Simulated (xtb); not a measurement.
xtb input (GFN2-xTB):

```bash
xtb mol.xyz --gfn 2 --sp --chrg -1 --uhf 0
```
mol.xyz:
```
9

C     -1.89250856    -0.24898190     0.15829436
C     -0.77498054    -1.02860056     0.19296365
C      0.59694303    -0.69797606     0.05745118
C      1.07104325     0.59258622    -0.15204584
N      1.47413724     1.67735991    -0.32843774
H     -1.83610857     0.82274702     0.00639728
H     -2.87552666    -0.68570982     0.28302589
H     -0.94699913    -2.09498305     0.35168856
H      1.33669064    -1.48573980     0.11797233
```

End of the output:

```
         :::::::::::::::::::::::::::::::::::::::::::::::::::::
         ::                     SUMMARY                     ::
         :::::::::::::::::::::::::::::::::::::::::::::::::::::
         :: total energy             -13.632632311059 Eh    ::
         :: gradient norm              0.033439706648 Eh/a0 ::
         :: HOMO-LUMO gap              3.158667233267 eV    ::
         ::.................................................::
         :: SCC energy               -13.888970276064 Eh    ::
         :: -> isotropic ES            0.130185436503 Eh    ::
         :: -> anisotropic ES          0.016909575155 Eh    ::
         :: -> anisotropic XC          0.017563271880 Eh    ::
         :: -> dispersion             -0.005716363223 Eh    ::
         :: repulsion energy           0.256337965005 Eh    ::
         :: add. restraining           0.000000000000 Eh    ::
         :: total charge              -1.000000000000 e     ::
         :::::::::::::::::::::::::::::::::::::::::::::::::::::

           -------------------------------------------------
          |                Property Printout                |
           -------------------------------------------------

    * Orbital Energies and Occupations

         #    Occupation            Energy/Eh            Energy/eV
      -------------------------------------------------------------
         1        2.0000           -0.4031266             -10.9696
         2        2.0000           -0.3987802             -10.8514
         3        2.0000           -0.3734754             -10.1628
         4        2.0000           -0.3433815              -9.3439
         5        2.0000           -0.3069524              -8.3526
         6        2.0000           -0.2881619              -7.8413
         7        2.0000           -0.2582614              -7.0277
         8        2.0000           -0.2456083              -6.6833
         9        2.0000           -0.2424663              -6.5978
        10        2.0000           -0.2190919              -5.9618
        11        2.0000           -0.2057434              -5.5986
        12        2.0000           -0.1904724              -5.1830
        13        2.0000           -0.1063364              -2.8936 (HOMO)
Note: The following floating-point exceptions are signalling: IEEE_UNDERFLOW_FLAG IEEE_DENORMAL
normal termination of xtb
        14                          0.0097425               0.2651 (LUMO)
        15                          0.0265613               0.7228
        16                          0.1108583               3.0166
        17                          0.3095039               8.4220
        18                          0.3255720               8.8593
        19                          0.3705626              10.0835
        20                          0.4729633              12.8700
        21                          0.5122506              13.9390
        22                          0.6609837              17.9863
        23                          0.7852609              21.3680
        24                          1.3248555              36.0512
      -------------------------------------------------------------
                  HL-Gap            0.1160789 Eh            3.1587 eV
             Fermi-level           -0.0482969 Eh           -1.3142 eV

     #   Z          covCN         q      C6AA      α(0)
     1   6 C        2.833    -0.171    32.428     9.332
     2   6 C        2.890    -0.034    28.840     8.805
     3   6 C        2.888    -0.163    32.233     9.308
     4   6 C        1.896     0.070    29.338     8.748
     5   7 N        0.911    -0.471    32.423     8.235
     6   1 H        0.925    -0.044     3.959     3.112
     7   1 H        0.925    -0.066     4.499     3.317
     8   1 H        0.924    -0.061     4.359     3.265
     9   1 H        0.925    -0.061     4.362     3.266

 Mol. C6AA /au·bohr⁶  :       1303.624288
 Mol. C8AA /au·bohr⁸  :      30474.817689
 Mol. α(0) /au        :         57.387382

Wiberg/Mayer (AO) data.
largest (>0.10) Wiberg bond orders for each atom

 ---------------------------------------------------------------------------
     #   Z sym  total        # sym  WBO       # sym  WBO       # sym  WBO
 ---------------------------------------------------------------------------
     1   6 C    3.897 --     2 C    1.656     6 H    0.980     7 H    0.979
                             3 C    0.150
     2   6 C    3.982 --     1 C    1.656     3 C    1.295     8 H    0.967
     3   6 C    3.859 --     4 C    1.296     2 C    1.295     9 H    0.952
                             5 N    0.152     1 C    0.150
     4   6 C    3.940 --     5 N    2.573     3 C    1.296
     5   7 N    2.888 --     4 C    2.573     3 C    0.152
     6   1 H    0.998 --     1 C    0.980
     7   1 H    0.996 --     1 C    0.979
     8   1 H    0.996 --     2 C    0.967
     9   1 H    0.996 --     3 C    0.952
 ---------------------------------------------------------------------------

Topologies differ in total number of bonds
Writing topology from bond orders to xtbtopo.mol

molecular dipole:
                 x           y           z       tot (Debye)
 q only:       -0.229      -0.628       0.102
   full:       -0.439      -1.135       0.186       3.130
molecular quadrupole (traceless):
                xx          xy          yy          xz          yz          zz
 q only:       -5.395      -6.546      -2.175       1.778       1.827       7.569
  q+dip:       -4.450      -8.243      -1.340       1.832       1.572       5.790
   full:       -4.211      -8.921      -2.772       1.993       1.989       6.983

           -------------------------------------------------
          | TOTAL ENERGY              -13.632632311059 Eh   |
          | GRADIENT NORM               0.033439706648 Eh/α |
          | HOMO-LUMO GAP               3.158667233267 eV   |
           -------------------------------------------------

------------------------------------------------------------------------
------------------------------------------------------------------------
 total:
 SCF:
```

It need not be the lowest isomer of its formula. Whether it binds its extra electron was not tested at this geometry.
